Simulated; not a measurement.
Consider the formal exchange of groups at the In–H bond: `[OH][InH][Cl]` + `CN(C)c1ccc(C#N)cc1` → `C[N](C)[In]([OH])[Cl]` + `N#Cc1ccccc1`.

Program: an electronic-structure code. Geometries: PBE0-D4/def2-TZVP. ΔE: electronic, gas phase. CBS: MP2 limit from def2 TZ/QZ plus the TZ coupled-cluster correction, frozen cores. Functionals use def2-TZVPP. B3LYP here is the variant with VWN-RPA as its local correlation; programs differ in this. Elements past krypton have def2 core potentials. For In outer-core shells are correlated without core-valence functions, which leaves a few kJ/mol of doubt a bond. Each species was taken in one conformer, which may not be the lowest.

```json
{"level": "r2SCAN-D4", "ΔE (kcal/mol)": "-1.0", "difference from CCSD(T)/CBS": "6.6"}
{"level": "PBE0-D4", "ΔE (kcal/mol)": "-0.5", "difference from CCSD(T)/CBS": "7.1"}
{"level": "B3LYP-D4", "ΔE (kcal/mol)": "-2.4", "difference from CCSD(T)/CBS": "5.2"}
{"level": "ωB97M-V", "ΔE (kcal/mol)": "-3.0", "difference from CCSD(T)/CBS": "4.6"}
{"level": "B2PLYP", "ΔE (kcal/mol)": "-5.2", "difference from CCSD(T)/CBS": "2.4"}
{"level": "r2SCAN", "ΔE (kcal/mol)": "-1.5", "difference from CCSD(T)/CBS": "6.1"}
{"level": "SCS-MP2/def2-TZVPP", "ΔE (kcal/mol)": "-7.5", "difference from CCSD(T)/CBS": "0.1"}
{"level": "HF/def2-QZVPP", "ΔE (kcal/mol)": "-7.2", "difference from CCSD(T)/CBS": "0.4"}
{"level": "MP2/def2-QZVPP", "ΔE (kcal/mol)": "-7.5", "difference from CCSD(T)/CBS": "0.1"}
{"level": "MP2/CBS(def2)", "ΔE (kcal/mol)": "-8.0", "difference from CCSD(T)/CBS": "-0.4"}
{"level": "CCSD(T)/CBS", "ΔE (kcal/mol)": "-7.6", "difference from CCSD(T)/CBS": "0"}
```

Largest T1 diagnostic among the species: 0.015.

The D4 term adds +1.6 kcal/mol with B3LYP and +1.0 kcal/mol with PBE0; it sums over pairs of atoms, weighted by their polarisabilities, and B3LYP, whose exchange is more repulsive, gets the larger term.

CCSD(T)/CBS has its own doubt, a few kJ/mol and more with outer-core shells, so smaller differences from it don't rank the levels.

Wall times of runs on species here (5 to 21 atoms): r2SCAN-D4/def2-TZVPP single point (4 runs), 2.4 to 11 s each on 2 to 4 threads, plus one NVIDIA H100 GPU for 3 of the runs; PBE0-D4/def2-TZVP vibrational analysis (2 runs), 59 s to 1.7 min each on 2 threads, plus one NVIDIA H100 GPU for one of the runs. The processor was AMD EPYC 7R13 (where recorded). Some hosts and some GPUs were shared with other jobs. The program was a development build.
